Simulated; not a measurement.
Problem. Pa I, 91 electrons, occupied as [Rn] 5f2 6d1 7s2 (the NIST ground configuration). Calculated with a radial shooting solver on a logarithmic mesh with Libxc functionals: Dirac Kohn-Sham, PBE, spin-unpolarised, spherical densities, finite nucleus; open shells fill j = l - 1/2 first; Fermi nuclear charge, rms radius 5.6995 fm. Some entries of the table are withheld. Estimate them.

| orbital | occ. | eigenvalue (Ry) | <1/r> (bohr^-1) |
|---|---|---|---|
| 1s1/2 | 2 | -8278.037 | 120.1 |
| 2s1/2 | 2 | -1539.680 | 30.30 |
| 2p1/2 | 2 | -1485.560 | 30.28 |
| 2p3/2 | 4 | -1219.131 | 22.50 |
| 3s1/2 | 2 | -387.1247 | 11.04 |
| 3p1/2 | 2 | -362.2040 | (1) |
| 3p3/2 | 4 | -301.0016 | (2) |
| 3d3/2 | 4 | -260.8409 | 8.806 |
| 3d5/2 | 6 | -248.3477 | 8.386 |
| 4s1/2 | 2 | -97.84518 | 4.730 |
| 4p1/2 | 2 | -86.59301 | 4.623 |
| 4p3/2 | 4 | -70.72963 | 3.916 |
| 4d3/2 | 4 | -52.61756 | 3.735 |
| 4d5/2 | 6 | -49.69028 | 3.588 |
| 4f5/2 | 6 | (3) | 3.315 |
| 4f7/2 | 8 | (4) | 3.260 |
| 5s1/2 | 2 | -21.49298 | 2.087 |
| 5p1/2 | 2 | -17.16013 | 1.976 |
| 5p3/2 | 4 | -13.47195 | 1.716 |
| 5d3/2 | 4 | -7.10711 | 1.491 |
| 5d5/2 | 6 | -6.56316 | 1.436 |
| 6s1/2 | 2 | (5) | 0.8773 |
| 6p1/2 | 2 | -2.07756 | 0.7739 |
| 6p3/2 | 4 | -1.48127 | 0.6650 |
| 7s1/2 | 2 | -0.30124 | 0.3016 |
| 6d3/2 | 1 | (6) | 0.4013 |
| 5f5/2 | 2 | -0.17552 | 0.8581 |
| 6d5/2 | 0 | (7) | 0.3755 |
| 5f7/2 | 0 | -0.12488 | 0.8288 |

Solution. 
(1) 3p1/2 <1/r> (bohr^-1): 10.96
(2) 3p3/2 <1/r> (bohr^-1): 8.903
(3) 4f5/2 eigenvalue (Ry): -25.91280
(4) 4f7/2 eigenvalue (Ry): -25.15828
(5) 6s1/2 eigenvalue (Ry): -3.31395
(6) 6d3/2 eigenvalue (Ry): -0.18767
(7) 6d5/2 eigenvalue (Ry): -0.15444

The run behind this took 3.9 s of wall time on one thread (processor not recorded).
